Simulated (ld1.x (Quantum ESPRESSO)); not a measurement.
Transferability test, RRKJ potential for Gd (Z = 64)

Gd, norm-conserving RRKJ (Kleinman–Bylander form), made with ld1.x (Quantum ESPRESSO) 7.5 (PBE, scalar-relativistic). Core [Kr] 4d10 4f7, reference 5s2 5p6 5d1 6s2 6p0. Waves: 5p (bound): rc 2.25 bohr; 5d (bound): rc 2.65 bohr; 5f channel at 0.25 Ry: rc 2.15 bohr; 5s (bound): rc 1.55 bohr. Local part: the s channel. Core correction: Bessel-smoothed model core inside 0.85 bohr. rho0 = 0.02.

Occupied shells without a wave of their own: 6s. They enter only through the test configuration that unscreens the potential, and ld1.x also counts them in the model core charge.

Energies are relative to the spin-unpolarised reference configuration 5s2 5p6 5d1 6s2 6p0; without spin polarisation the order of configurations can differ from experiment.

ld1.x takes every shell without a wave as core, so the model core holds the 6s electrons as well and exchange and correlation see them twice. This cancels in the reference configuration, but the file is broken for other ones, and its errors say nothing about a proper core correction.

```json
{"valence configuration": "5s2 5p6 5d1 6s1 6p0", "charge": "+1", "ΔE all-electron (eV)": "6.645", "error AE − PS (meV)": "-264"}
{"valence configuration": "5s2 5p6 5d1 6s0 6p0", "charge": "+2", "ΔE all-electron (eV)": "18.745", "error AE − PS (meV)": "-908"}
{"valence configuration": "5s2 5p6 5d0 6s0 6p0", "charge": "+3", "ΔE all-electron (eV)": "38.580", "error AE − PS (meV)": "-1429"}
{"valence configuration": "5s2 5p6 5d1 6s1 6p1", "charge": "0", "ΔE all-electron (eV)": "2.869", "error AE − PS (meV)": "-112"}
{"valence configuration": "5s2 5p6 5d1 6s0 6p2", "charge": "0", "ΔE all-electron (eV)": "5.877", "error AE − PS (meV)": "-279"}
{"valence configuration": "5s2 5p6 5d0 6s2 6p0", "charge": "+1", "ΔE all-electron (eV)": "6.046", "error AE − PS (meV)": "-64"}
{"valence configuration": "5s2 5p6 5d1 6s1.5 6p0", "charge": "+0.5", "ΔE all-electron (eV)": "2.678", "error AE − PS (meV)": "-89"}
```

Levels in the configuration 5s2 5p6 5d0 6s0 6p0:

```csv
level,all-electron (eV),pseudo (eV)
5s,-74.680,-75.351
5p,-51.843,-52.464
```

Note: ghost state, extra bound levels that the all-electron valence spectrum of the same l lacks: f at -39.8 eV. A true bound ghost makes a file unfit for plane-wave use.

Timing: the run behind this needed 2.5 s of wall time on one thread (processor not recorded).
